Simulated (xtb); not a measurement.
xtb input (GFN1-xTB):

```bash
xtb mol.xyz --gfn 1 --opt tight --chrg 0 --uhf 0
```
mol.xyz:
```
3

Na    -0.00000000    -0.00000000    -0.91722285
O      0.00000000     0.00000000     1.01503037
H      0.00000000     0.00000000     1.96920848
```

End of the output:

```
         :::::::::::::::::::::::::::::::::::::::::::::::::::::
         ::                     SUMMARY                     ::
         :::::::::::::::::::::::::::::::::::::::::::::::::::::
         :: total energy              -5.523418459944 Eh    ::
         :: gradient norm              0.000037360190 Eh/a0 ::
         :: HOMO-LUMO gap              4.656621925415 eV    ::
         ::.................................................::
         :: SCC energy                -5.548681120562 Eh    ::
         :: -> electrostatic           0.127844348496 Eh    ::
         :: repulsion energy           0.025508566662 Eh    ::
         :: dispersion energy         -0.000245906043 Eh    ::
         :: halogen bond corr.         0.000000000000 Eh    ::
         :: add. restraining           0.000000000000 Eh    ::
         :: total charge              -0.000000000000 e     ::
         :::::::::::::::::::::::::::::::::::::::::::::::::::::

           -------------------------------------------------
          |                Property Printout                |
           -------------------------------------------------

    * Orbital Energies and Occupations

         #    Occupation            Energy/Eh            Energy/eV
      -------------------------------------------------------------
         1        2.0000           -0.6040042             -16.4358
         2        2.0000           -0.4313883             -11.7387
         3        2.0000           -0.3481930              -9.4748
         4        2.0000           -0.3481930              -9.4748 (HOMO)
         5                         -0.1770653              -4.8182 (LUMO)
         6                         -0.1134476              -3.0871
         7                         -0.1134476              -3.0871
         8                         -0.0546415              -1.4869
         9                          0.1511486               4.1130
        10                          0.5325409              14.4912
      -------------------------------------------------------------
                  HL-Gap            0.1711277 Eh            4.6566 eV
             Fermi-level           -0.2626292 Eh           -7.1465 eV

  Mulliken/CM5 charges         n(s)   n(p)   n(d)
     1Na    0.62145  0.88404   0.098  0.280  0.000
     2O    -0.89361 -1.32213   1.669  5.225  0.000
     3H     0.27217  0.43809   0.728  0.000  0.000

Wiberg/Mayer (AO) data.
largest (>0.10) Wiberg bond orders for each atom

 ---------------------------------------------------------------------------
     #   Z sym  total        # sym  WBO       # sym  WBO       # sym  WBO
 ---------------------------------------------------------------------------
     1  11 Na   0.708 --     2 O    0.699
     2   8 O    1.622 --     3 H    0.923     1 Na   0.699
     3   1 H    0.932 --     2 O    0.923
 ---------------------------------------------------------------------------

Topologies differ in total number of bonds
Writing topology from bond orders to xtbtopo.mol

 dipole moment from electron density (au)
     X       Y       Z
  -0.0000   0.0000  -2.0452  total (Debye):    5.198

           -------------------------------------------------
          |                Geometry Summary                 |
           -------------------------------------------------

      molecular mass/u    :       39.9971150
   center of mass at/Å    :        0.0000000      -0.0000000      -0.0524014
  moments of inertia/u·Å² :        0.9528513E-30   0.3627903E+02   0.3627903E+02
rotational constants/cm⁻¹ :        0.1769178E+32   0.4646660E+00   0.4646660E+00

 * 2 selected distances

     #   Z          #   Z                                           value/Å
     1  11 Na       2   8 O                                       1.8462735 (max)
     2   8 O        3   1 H                                       0.9593898 (min)

 * 2 distinct bonds (by element types)

   Z      Z             #   av. dist./Å        max./Å        min./Å
   1 H    8 O           1     0.9593898     0.9593898     0.9593898
   8 O   11 Na          1     1.8462735     1.8462735     1.8462735

optimized geometry written to: xtbopt.xyz

           -------------------------------------------------
          | TOTAL ENERGY               -5.523418459944 Eh   |
Note: The following floating-point exceptions are signalling: IEEE_UNDERFLOW_FLAG IEEE_DENORMAL
normal termination of xtb
          | GRADIENT NORM               0.000037360190 Eh/α |
          | HOMO-LUMO GAP               4.656621925415 eV   |
           -------------------------------------------------

------------------------------------------------------------------------
------------------------------------------------------------------------
 total:
 SCF:
 ANC optimizer:
```
